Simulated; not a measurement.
The input (input.yaml):

```yaml
crystal:
  periodic: [false, false, false]
  atoms:
    - { symbol: Zn, position_ang: [0.0, 0.0, 0.0] }
    - { symbol: O, position_ang: [0.0, 0.0, 2.14] }
    - { symbol: H, position_ang: [-0.9095, -0.2814, 2.4771] }
    - { symbol: Cl, position_ang: [0.0, 0.0, -2.24] }
    - { symbol: F, position_ang: [1.8304, 0.5018, 0.6306] }
    - { symbol: H, position_ang: [1.2151, 0.3331, 1.7126] }
basis:
  gaussian: { orbitals: def2-SVP }
hamiltonian:
  xc: hf
relax:
  f_tol: 0.15
  max_steps: 25
  restrain:
    - { distance: [0, 4], at: 2.9, k: 30.0 }
    - { distance: [5, 1], at: 2.21, k: 30.0 }
    - { distance: [0, 1], at: 1.79, k: 30.0 }
    - { distance: [5, 4], at: 0.92, k: 30.0 }
```

Run as:

```bash
$ dft run input.yaml --threads 1 --pin off --max-ram 2048MiB --backend cpu --events-out ev --progress --plain --runs-dir out
```

Hardware: 1 thread of Arm Neoverse V2 (shared host).

Roughly how long does this run take, and how much memory?

15 s, with a peak of 0.17 GiB, for 8 ionic steps.
